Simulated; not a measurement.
Reactions of CH₈ClNOSi₂, SMILES `CN([SiH2]O)[SiH2]Cl`.

Calculated with an electronic-structure code (gas phase, PBE0-D4/def2-TZVP geometries, no zero-point term in ΔE). CBS: MP2 limit from def2 TZ/QZ plus the TZ coupled-cluster correction, frozen cores. This one scheme is used for every species. Functionals use def2-TZVPP. def2 core potentials past Kr. For Sb, Ta outer-core shells are correlated without core-valence functions, which leaves a few kJ/mol of doubt a bond. Each species was taken in one conformer, which may not be the lowest.

```csv
reaction,ωB97M-V (kJ/mol),HF/CBS(def2) (kJ/mol)
`CN([SiH2]O)[SiH2]Cl` + `C=[N][SbH2]` → `C=[N][SbH][SiH2]O` + `CN[SiH2]Cl`,52,55
`CN([SiH2]O)[SiH2]Cl` + `CO[SiH](O)O` → `CO[SiH](O)O[SiH2]O` + `CN[SiH2]Cl`,-66,-86
`CN([SiH2]O)[SiH2]Cl` + `CO[SiH2]S` → `CO[SiH2]S[SiH2]Cl` + `CN[SiH2]O`,-4,5
`CN([SiH2]O)[SiH2]Cl` + `[NH2][Ta](=[S])([Cl])[Cl]` → `CN([SiH2]Cl)[SiH2]Cl` + `[NH2][Ta]([OH])(=[S])[Cl]`,10,12
```

**Question.** Give the CCSD(T)/CBS values in the same order. (An estimate is asked.)

**Answer.** Computed: 46, -67, -4, 15 kJ/mol.

Largest T1 diagnostic: 0.020, for `[NH2][Ta]([OH])(=[S])[Cl]`.

Wall-clock times of runs on species here: PBE0-D4/def2-TZVP vibrational analysis (7 runs), 42 s to 2.6 min each. They ran on 2 to 4 threads of various AMD EPYC and Arm Neoverse processors (where recorded), plus one NVIDIA H100 GPU for one of the runs. Some shared hosts and GPUs; development build.
